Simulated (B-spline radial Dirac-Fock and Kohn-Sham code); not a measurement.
**Compton profile of Rn²⁷⁺**

System: Rn²⁷⁺, [Kr] 4d10 4f13.

Input file task.json (cfg lists n, l and occupation; rrms is the nuclear radius in fm):

```json
{"items": [{
  "Z": 86,
  "q": 27,
  "cfg": [[1, 0, 2], [2, 0, 2], [2, 1, 6], [3, 0, 2], [3, 1, 6], [3, 2, 10], [4, 0, 2], [4, 1, 6], [4, 2, 10], [4, 3, 13]],
  "A": 222,
  "rrms": 5.6915,
  "do": ["scatter"],
  "s": [0.0, 0.07, 0.08, 0.1, 0.12, 0.14, 0.17, 0.21, 0.25, 0.31, 0.37, 0.45, 0.54, 0.66, 0.8, 0.96, 1.17, 1.41, 1.71, 2.07, 2.5, 3.02, 3.66],
  "pz": [0, 0.1, 0.14, 0.21, 0.3, 0.43, 0.62, 0.89, 1.3, 1.8, 2.6, 3.8, 5.4, 7.8, 11.0, 16.0, 23.0, 34.0, 48.0, 69.0, 100.0],
  "hv_scatter": [1000, 2000, 17479.3, 20000, 30000, 50000, 200000, 1000000]
}]}
```

Launch: `python xray_run.py task.json out`

These are calculated numbers from a B-spline atomic structure program; the model is the impulse approximation on Dirac-Fock orbitals of the configuration average with a finite nucleus. pz is in atomic units of momentum; subshell profiles are per electron, for a selection of subshells; open shells are spread over both j values by their weights.

```
  pz   J total   J 2p3/2   J 3p1/2   J 4s1/2   J 4f7/2
   0     2.878    0.0164    0.0376     0.127    0.0513
0.62     2.869    0.0164    0.0376     0.123    0.0513
0.89     2.858    0.0164    0.0376     0.119    0.0513
 1.3     2.835    0.0164    0.0375     0.110    0.0513
 1.8     2.794    0.0164    0.0375    0.0960    0.0513
 2.6     2.698    0.0164    0.0374    0.0712    0.0512
 3.8     2.474    0.0164    0.0369    0.0387    0.0505
 5.4     2.053    0.0164    0.0353    0.0172    0.0464
 7.8     1.390    0.0162    0.0303    0.0134    0.0330
  11    0.8203    0.0157    0.0205   0.00900    0.0155
  16    0.4239    0.0141   0.00761   0.00185   0.00376
  23    0.2003    0.0106   0.00178   0.00126  0.000504
  34   0.07816   0.00536   0.00135  0.000360  2.97e-05
  48   0.03086   0.00187  0.000793  4.92e-05  1.51e-06
  69   0.01114  0.000384  0.000230  3.85e-05    < 1e-6
 100  0.003727  5.13e-05  4.35e-05  1.93e-05    < 1e-6
```

J(0) = 2.878. The 4d5/2 subshell gives the largest part, 14 %.

Mean momentum ⟨p⟩ by subshell (a.u.): 1s1/2 98.3, 2s1/2 35.0, 2p1/2 45.7, 2p3/2 38.2, 3s1/2 17.6, 3p1/2 20.9, 3p3/2 18.7, 3d3/2 22.4, 3d5/2 21.7, 4s1/2 9.37, 4p1/2 10.6, 4p3/2 9.68, 4d3/2 10.9, 4d5/2 10.6, 4f5/2 11.6, 4f7/2 11.4.
